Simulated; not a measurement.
The numbers below are computed, except where a source is named.
Br XI, 25 electrons, occupied as [Ne] 3s2 3p(1/2: 2, 3/2: 3) 3d(3/2: 4, 5/2: 4) (not the ground configuration). Level of theory: Dirac Kohn-Sham, PBE, spin-unpolarised, spherical densities, finite nucleus; Fermi nuclear charge, rms radius 4.1629 fm (a radial shooting solver on a logarithmic mesh with Libxc functionals).

Radial electron density D(r) = 4 pi r^2 rho(r):

| r (bohr) | D(r) (e/bohr) |
|---|---|
| 0.003179 | 3.552 |
| 0.004009 | 5.249 |
| 0.005016 | 7.543 |
| 0.006326 | 10.78 |
| 0.007914 | 14.88 |
| 0.009981 | 20.17 |
| 0.01249 | 26.13 |
| 0.01562 | 32.43 |
| 0.0197 | 38.39 |
| 0.02465 | 42.38 |
| 0.03108 | 43.53 |
| 0.03889 | 41.55 |
| 0.04865 | 37.90 |
| 0.06135 | 35.50 |
| 0.07676 | 37.52 |
| 0.0968 | 44.13 |
| 0.1211 | 50.29 |
| 0.1515 | 49.92 |
| 0.1911 | 40.99 |
| 0.239 | 30.69 |
| 0.3015 | 27.14 |
| 0.3771 | 30.31 |
| 0.4756 | 31.07 |
| 0.595 | 23.88 |
| 0.7444 | 12.95 |
| 0.9388 | 4.555 |
| 1.175 | 1.065 |
| 1.481 | 0.1370 |
| 1.853 | 0.009861 |

D(r) has 3 maxima, at r = 0.0299, 0.134, 0.436 bohr, and minima at 0.0628, 0.292 bohr, inside which lie 2.09, 11.12 electrons.

Run time: the run behind this took 0.07 s (wall time) on one thread (processor not recorded).
